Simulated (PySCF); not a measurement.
## Worked example: oscillator strength and radiative lifetime

B(F)(Cl)2(OH2) (BCl2FH2O), SMILES FB(Cl)Cl.O (of its parts, which are bonded in the computed structure), neutral, multiplicity 1.

Geometry: PBE0-D3(BJ)/def2-SVP.

TDA-M06-2X/def2-SVPD (PySCF) puts the first singlet state with f over 0.02 at 8.04 eV (vertical), with the transition dipole (-0.377, 0.044, 0.294) in atomic units.

Question: Find the oscillator strength, the wavelength and the radiative lifetime that this transition would have in vacuum if emission retraced absorption.

Answer: 
|μ|² = 0.2305 au, so |μ| = 1.22 D. ΔE = 8.04/27.211 = 0.2955 hartree. f = (2/3) ΔE |μ|² = 0.045 (the program prints 0.045).
λ = 1239.84/8.04 = 154 nm; ν = 64847 cm⁻¹.
Einstein's coefficient A = 0.6670 ν² f s⁻¹ (ν in cm⁻¹) = 1.3e8 s⁻¹, so τ = 1/A = 7.9 ns. This state is S3; the lower singlets have f = 0.010, 0.002. The figure is the radiative limit of this one transition; relaxation, internal conversion, crossing to triplets and a medium change what is measured.
